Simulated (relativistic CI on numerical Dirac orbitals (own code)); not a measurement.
# Calculated levels, Es XXXIII

Method of calculation: Dirac-Coulomb-Breit CI, KLI orbitals optimised for each configuration, a model potential for QED, unscaled Slater integrals (own radial code, finite nucleus).

Configuration list (outside the closed core [Kr] 4d10): 4f¹⁴5s²5p⁵, 4f¹⁴5s5p⁶, 4f¹⁴5s²5p⁴5d, 4f¹⁴5s5p⁵5d, 4f¹⁴5s²5p⁴5f, 4f¹⁴5s²5p⁴5g, 4f¹⁴5s5p⁵5f, 4f¹³5s²5p⁶, 4f¹⁴5p⁶5d, 4f¹⁴5s²5p⁴6s, 4f¹⁴5s5p⁴5d², 4f¹⁴5s²5p³5d5f, 4f¹⁴5s5p⁵5g. Double excitations out of closed p, d and f shells are left out; levels of such configurations are missing from the list, as are those of other unlisted configurations, and high levels can miss mixing partners.

The lowest level is 4f¹⁴5s²5p⁵ ²P°3/2, with 100 % of that term; Hund's rules for 4f¹⁴5s²5p⁵ give ²P° with J = 3/2, in agreement.

```csv
No.,Configuration,Term,J,E (cm⁻¹),%,Landé g,jj configuration (%)
1,4f¹⁴5s²5p⁵,²P°,3/2,0,100,1.331,5p3/2^3 (100)
2,4f¹⁴5s²5p⁵,²P°,1/2,893561,100,0.661,5p1/2 5p3/2^4 (100)
3,4f¹⁴5s²5p⁴5d,⁴D,3/2,962371,35,1.185,5p3/2^2 5d3/2 (99)
4,4f¹⁴5s²5p⁴5d,⁴D,5/2,978489,40,1.197,5p3/2^2 5d3/2 (95)
5,4f¹⁴5s²5p⁴5d,⁴P,1/2,980208,48,1.654,5p3/2^2 5d3/2 (96)
6,4f¹⁴5s²5p⁴5d,²F,7/2,991551,35,1.118,5p3/2^2 5d3/2 (99)
7,4f¹⁴5s²5p⁴5d,²D,3/2,1043543,65,0.845,5p3/2^2 5d3/2 (97)
8,4f¹⁴5s²5p⁴5d,²F,7/2,1123975,49,1.250,5p3/2^2 5d5/2 (99)
9,4f¹⁴5s²5p⁴5d,⁴F,9/2,1131018,68,1.260,5p3/2^2 5d5/2 (99)
10,4f¹⁴5s²5p⁴5d,²P,1/2,1148964,54,1.267,5p3/2^2 5d5/2 (94)
11,4f¹⁴5s²5p⁴5d,²D,5/2,1206751,53,1.214,5p3/2^2 5d5/2 (99)
12,4f¹⁴5s²5p⁴5d,²P,3/2,1241710,38,1.196,5p3/2^2 5d5/2 (95)
13,4f¹⁴5s²5p⁴5d,²D,5/2,1265404,55,1.168,5p3/2^2 5d5/2 (93)
14,4f¹⁴5s5p⁶,²S,1/2,1582117,86,2.005,5s (86)
15,4f¹⁴5s²5p⁴5d,⁴D,1/2,1827210,80,0.186,5p1/2 5p3/2^3 5d3/2 (97)
16,4f¹⁴5s²5p⁴5d,⁴D,3/2,1855064,34,0.954,5p1/2 5p3/2^3 5d3/2 (96)
17,4f¹⁴5s²5p⁴5d,⁴F,5/2,1877203,48,0.989,5p1/2 5p3/2^3 5d3/2 (99)
18,4f¹⁴5s²5p⁴5d,²G,7/2,1884791,59,1.007,5p1/2 5p3/2^3 5d3/2 (99)
19,4f¹⁴5s²5p⁴5d,²D,5/2,1977441,51,1.147,5p1/2 5p3/2^3 5d3/2 (96)
20,4f¹⁴5s²5p⁴5d,²S,1/2,1978398,38,1.808,5p1/2 5p3/2^3 5d3/2 (89)
21,4f¹⁴5s²5p⁴5d,²P,3/2,1978915,47,1.260,5p1/2 5p3/2^3 5d3/2 (94)
22,4f¹⁴5s²5p⁴5d,⁴D,7/2,2001869,44,1.304,5p1/2 5p3/2^3 5d5/2 (99)
23,4f¹⁴5s²5p⁴5d,²P,3/2,2023066,50,1.267,5p1/2 5p3/2^3 5d5/2 (98)
24,4f¹⁴5s²5p⁴5d,²F,5/2,2033846,47,1.136,5p1/2 5p3/2^3 5d5/2 (99)
25,4f¹⁴5s²5p⁴5d,²G,9/2,2037514,68,1.179,5p1/2 5p3/2^3 5d5/2 (99)
26,4f¹⁴5s²5p⁴5d,²D,5/2,2051663,53,1.249,5p1/2 5p3/2^3 5d5/2 (98)
27,4f¹⁴5s²5p⁴5d,²F,7/2,2074215,75,1.149,5p1/2 5p3/2^3 5d5/2 (99)
28,4f¹⁴5s²5p⁴5d,²D,3/2,2172296,67,0.857,5p1/2 5p3/2^3 5d5/2 (91)
29,4f¹⁴5s²5p⁴5d,²P,1/2,2203541,69,1.064,5p1/2 5p3/2^3 5d5/2 (92)
30,4f¹⁴5s²5p⁴5f,⁴F°,5/2,2397459,36,1.012,5p3/2^2 5f5/2 (87)
31,4f¹⁴5s²5p⁴5f,²D°,3/2,2407831,37,0.848,5p3/2^2 5f5/2 (85)
32,4f¹⁴5s²5p⁴5f,⁴F°,7/2,2416507,44,1.155,5p3/2^2 5f5/2 (69)
33,4f¹⁴5s²5p⁴5f,⁴D°,1/2,2430380,61,0.239,5p3/2^2 5f5/2 (91)
34,4f¹⁴5s²5p⁴5f,⁴G°,9/2,2446843,36,1.152,5p3/2^2 5f5/2 (72)
35,4f¹⁴5s²5p⁴5f,²G°,9/2,2464749,58,1.130,5p3/2^2 5f7/2 (69)
36,4f¹⁴5s²5p⁴5f,⁴G°,11/2,2477265,68,1.212,5p3/2^2 5f7/2 (100)
37,4f¹⁴5s²5p⁴5f,²F°,5/2,2477821,47,1.030,5p3/2^2 5f5/2 (54)
38,4f¹⁴5s²5p⁴5f,²D°,3/2,2489428,41,1.069,5p3/2^2 5f7/2 (91)
39,4f¹⁴5s²5p⁴5f,²F°,7/2,2523918,50,1.089,5p3/2^2 5f7/2 (73)
40,4f¹⁴5s²5p⁴5f,²F°,5/2,2540113,42,0.963,5p3/2^2 5f7/2 (53)
41,4f¹⁴5s5p⁵5d,⁴P°,1/2,2542509,91,2.436,5s 5p3/2^3 5d3/2 (96)
42,4f¹⁴5s²5p⁴5f,²F°,7/2,2544991,60,1.149,5p3/2^2 5f7/2 (92)
43,4f¹⁴5s5p⁵5d,⁴P°,3/2,2578298,62,1.502,5s 5p3/2^3 5d3/2 (85)
44,4f¹⁴5s5p⁵5d,⁴D°,5/2,2615488,40,1.267,5s 5p3/2^3 5d3/2 (82)
45,4f¹⁴5s5p⁵5d,⁴F°,7/2,2619138,40,1.210,5s 5p3/2^3 5d3/2 (84)
```

Energies count from the lowest computed level; ° marks odd parity. Filled j subshells are mostly left out of the jj labels.

The mean weight of the leading LS term, summed over parents, in these 45 levels is 55 %, and that of the leading jj configuration (from the same eigenvectors) 91 %, so jj coupling describes them better and the LS labels are nominal.

At this charge energies of transitions that change n are usually good to better than 1 %, and those within a shell (Δn = 0) to a few per cent.

LS names give the leading component of a level, which can be under half, so a name can repeat, a term be missing and a line seem to break the LS rules.

Time and hardware: the calculation behind this took 1.9 s (wall time) on one thread of Intel Xeon Platinum 8259CL (Skylake/Cascade Lake). The host was shared, so the time is rough.
